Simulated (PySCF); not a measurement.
C₄H₇NO, SMILES C(O)/C=N/C=C. Atoms are numbered in the order given.

```xyz
13

C      2.9919    -0.4239    -0.1942
C      1.8290    -0.1266     0.3911
N      0.6417    -0.0082    -0.3561
C     -0.4237     0.2948     0.2666
C     -1.7419     0.4640    -0.4414
O     -2.8012    -0.1403     0.2662
H      3.9112    -0.5151     0.3897
H      3.0370    -0.5790    -1.2760
H      1.7665     0.0353     1.4804
H     -0.4510     0.4497     1.3661
H     -1.6359     0.0926    -1.4773
H     -1.9781     1.5407    -0.4966
H     -2.6637    -1.0943     0.2447
```
Charge 0, spin multiplicity 1.

Coordinates come from a ωB97X-D3(BJ)/def2-SVP optimisation. The structure was generated by enumeration; whether it is a known compound was not checked. The values are those of a single conformer.

Two levels are set side by side: PBE/pcSseg-1 (PySCF) and KT2/pcSseg-1 (PySCF). GIAO shifts against H2O (¹⁷O), NH3 (¹⁵N), TMS (¹H), TMS (¹³C) at the same level; non-relativistic, no solvent, atoms listed together averaged. Differences are taken from unrounded values.

```csv
quantity,PBE
δ(¹³C) of C1 (ppm),126.5
δ(¹³C) of C2 (ppm),158.0
δ(¹⁵N) of N3 (ppm),380.2
δ(¹³C) of C4 (ppm),172.4
δ(¹³C) of C5 (ppm),75.9
δ(¹⁷O) of O6 (ppm),39.3
δ(¹H) of H9 (ppm),6.99
δ(¹H) of H10 (ppm),7.98
δ(¹H) of H13 (ppm),0.36
```

Question: These are the PBE values. What does KT2 give? (Estimate from the structure and the level; the computed values follow.)

Answer: 
```csv
quantity,KT2,PBE minus KT2
δ(¹³C) of C1 (ppm),117.6,8.9
δ(¹³C) of C2 (ppm),149.8,8.2
δ(¹⁵N) of N3 (ppm),356.5,23.8
δ(¹³C) of C4 (ppm),162.2,10.3
δ(¹³C) of C5 (ppm),73.4,2.5
δ(¹⁷O) of O6 (ppm),36.6,2.7
δ(¹H) of H9 (ppm),6.85,0.14
δ(¹H) of H10 (ppm),7.80,0.18
δ(¹H) of H13 (ppm),0.32,0.04
```

Rough cost on one machine, each run with all the roots and properties that it gave: KT2 against PBE within a factor of 2.
